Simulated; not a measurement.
C3H2F3, charge +1, singlet, at a GFN2-xTB geometry (a state made from the parent by changing its charge); CASSCF(4,6)/STO-3G run with an electronic-structure code.

Here is a job for the program.
Input:
```yaml
crystal:
  periodic: [false, false, false]
  atoms:
    - {symbol: C, position_ang: [-1.75044039, 0.10038733, -0.69328845]}
    - {symbol: C, position_ang: [-0.66896236, 0.30281157, 0.11055032]}
    - {symbol: F, position_ang: [-0.73744460, 1.07421251, 1.17320627]}
    - {symbol: C, position_ang: [0.60477826, -0.28836818, -0.12068919]}
    - {symbol: F, position_ang: [0.83013993, -1.05907856, -1.10745475]}
    - {symbol: F, position_ang: [1.60634533, -0.09771848, 0.62827281]}
    - {symbol: H, position_ang: [-1.71058451, -0.53167507, -1.57175874]}
    - {symbol: H, position_ang: [-2.69303453, 0.58595152, -0.45389627]}
basis:
  gaussian:
    orbitals: STO-3G
hamiltonian:
  xc: hf
total_charge: 1
magnetization: {spin_polarized: false}
correlation: {active_space: {window: {electrons: 4, orbitals: 6}}}
```

It wrote (shortened):

```
Functional definition: HF
464 factors; integrals over basis functions are off by at most 4.3e-5 eV
mean field evaluation 1: about -11074.2514 eV, gradient 4.2e1 eV
mean field evaluation 2: about -11074.4665 eV, gradient 4.2e1 eV
mean field evaluation 4: about -11080.2110 eV, gradient 2.7e0 eV
mean field evaluation 8: about -11080.2514 eV, gradient 8.4e-4 eV
mean field -11080.25141288 eV, -407.1917289592 hartree, gradient 2.6e-6 eV, S^2 0.000000; 0 other end points of the search recorded, 0 dependent functions left out
reference -11080.25141288 eV, -407.1917289592 hartree; 23, 23 occupied and 9, 9 virtual orbitals, 464 factors
state -11081.96862878 eV, -407.2548354795 hartree
2 active orbitals were swapped for others, from the solution at -11081.71126881 eV, -407.2453776750 hartree to that at -11081.96862878 eV, -407.2548354795 hartree; typed "places" are swapped only where nearly empty or full, and so, without "given_window_search", are "orbital_numbers", "shells" and a window whose orbitals a file names under [Active]
Total energy: -11081.96862878 eV, -407.2548354795 hartree
```
